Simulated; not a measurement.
The numbers below are computed, except where a source is named.
Task: Mean orbital radii <r> (bohr) of neutral seaborgium, [Rn] 5f14 6d4 7s2, of relativity; Dirac values are averaged over j with weights 2j + 1. Spin-unpolarised spherical Kohn-Sham, PBE, point nucleus unless stated (finite: rms radius 5.9666 fm), a radial shooting solver on a logarithmic mesh with Libxc functionals. A level marked "c x" has the speed of light scaled by that factor and shares open shells by 2j + 1; other Dirac levels either fill j = l - 1/2 first or share by 2j + 1.

shell  non-rel.
4s       0.3042
4p       0.3015
4d       0.2934
4f       0.2727
5s       0.6044
5p       0.6220
5d       0.6666
6s        1.333
5f       0.8158
6p        1.477
6d        2.158
7s        3.829

Give the values at the level "Dirac, c x 1.5".

Result: 
shell  Dirac, c x 1.5  change of magnitude (%)
4s             0.2835                    -6.80
4p             0.2909                    -3.51
4d             0.2911                    -0.78
4f             0.2741                    +0.53
5s             0.5647                    -6.58
5p             0.6017                    -3.26
5d             0.6642                    -0.36
6s              1.232                    -7.57
5f             0.8347                    +2.32
6p              1.427                    -3.36
6d              2.236                    +3.60
7s              3.502                    -8.53

Timing: of two timed runs behind this, the shorter needed 0.2 s of wall time and the longer 0.31 s, on one thread (processor not recorded).
